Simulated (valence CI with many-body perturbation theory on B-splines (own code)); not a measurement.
The numbers below are computed, except where a source is named.
# Og3+: what each term of the Hamiltonian does

Level of theory: valence CI with perturbative core correlation (CI+MBPT): five valence electrons over a frozen Dirac-Fock core [Rn] 5f14 6d10, a basis of 9 s, 9 p, 8 d, 6 f, 3 g, 1 h functions for each j, with the one-electron correlation potential Σ1, the two-electron term Σ2, the three-electron term Σ3, Breit, model QED; selected CI, second order for the rest, scaled by the run's own slope (own B-spline code, finite nucleus).

No measured spectrum was set against this ion. As an estimate, levels hold to about 250 cm⁻¹ or 0.2 % of their energy and the worst to 1 %, as in measured heavy ions of charge 2 to 7. Core correlation moves these levels by up to 8600 cm⁻¹, and in measured spectra 5 to 20 % of such shifts remained as error; rates that hang on mixing are uncertain with them. The list stops below the first excitations out of the core. The start configuration was taken from a lighter ion of the sequence.

Each rung adds one term. CI alone is the Dirac-Coulomb CI over the frozen core; QED comes last and gives the full result, which names the levels. Energies are above (7s^2 7p1/2^2 7p3/2) J=3/2 on the same rung, in cm⁻¹.

Levels are named by their leading jj configuration (3d3/2^4 stands for four electrons in 3d with j = 3/2), which in mixed levels can hold well under half, so a name can repeat and another be missing.

| Level | CI alone | Σ1 | Σ2 | Σ3 | Breit | QED | Full |
| --- | --- | --- | --- | --- | --- | --- | --- |
| (7s^2 7p1/2^2 8s) J=1/2 | 80866 | +4924 | -2012 | +500 | +136 | +148 | 84561 |
| (7s^2 7p1/2 7p3/2^2) J=3/2 | 84044 | +5208 | +1993 | +1385 | -1101 | -31 | 91497 |
| (7s^2 7p1/2 7p3/2^2) J=5/2 | 89577 | +5254 | +1313 | +1763 | -1078 | -36 | 96792 |
| (7s^2 7p1/2^2 7d3/2) J=3/2 | 93288 | +4836 | +484 | +839 | -49 | -81 | 99318 |
| (7s^2 7p1/2 7p3/2^2) J=1/2 | 99174 | +5503 | +736 | +1283 | -1065 | -37 | 105595 |
| (7s^2 7p1/2^2 7d5/2) J=5/2 | 101914 | +5280 | -326 | +968 | -74 | -63 | 107699 |
| (7s^2 7p1/2^2 8p1/2) J=1/2 | 109406 | +5297 | -1657 | +507 | +210 | -7.7 | 113754 |
| (6f5/2 7s^2 7p1/2^2) J=5/2 | 123238 | +2823 | -2626 | -567 | -316 | -127 | 122426 |
| (6f7/2 7s^2 7p1/2^2) J=7/2 | 126100 | +3548 | -2661 | -74 | -307 | -115 | 126491 |

The middle columns are the shifts that each term adds.

Task: How does the ionisation energy move along the ladder, and which term matters most?

Result: CI alone 32.179, + Σ1 33.097, + Σ2 32.867, + Σ3 32.927, + Breit 32.929, + QED 32.927 eV. The largest step is Σ1, 0.918 eV.

Cost: the calculation behind this needed 3.8 min of wall time on one thread of Intel Xeon at 2.3 GHz. The host was shared with other jobs.
